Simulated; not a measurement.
The numbers below are computed, except where a source is named.
Exchange energies: the exact (Fock) value of the Kohn-Sham orbitals and density-functional approximations, in hartree. Species: K [Ar] 4s1; Rg [Rn] 5f14 6d10 7s1; Po+ [Hg] 6p3. Level of theory: non-relativistic Kohn-Sham, r2SCAN, spin-polarised, spherical densities, point nucleus; meta-GGA in the generalised Kohn-Sham scheme (a radial shooting solver on a logarithmic mesh with Libxc functionals). Every spin shell is full or empty, so the densities are truly spherical. Functionals are evaluated on that one density, not self-consistently.

functional	K	Rg	Po+
exact	-32.6688	-586.990	-373.032
LDA	-30.211	-567.59	-359.02
B88	-32.654	-587.07	-373.13
PBE	-32.486	-584.87	-371.63
PW86	-32.796	-583.91	-371.39
SOGGA	-31.562	-577.54	-366.30
B86b	-32.682	-586.62	-372.88
G96	-32.690	-589.59	-374.63
EV93	-32.963	-583.35	-370.95
APBE	-32.841	-587.84	-373.78
MS2	-32.671	-582.81	-370.43
MVS	-32.611	-587.06	-373.26

Run times: 3 timed runs behind this took 0.45 to 0.86 s of wall time each, on one thread (processor not recorded).
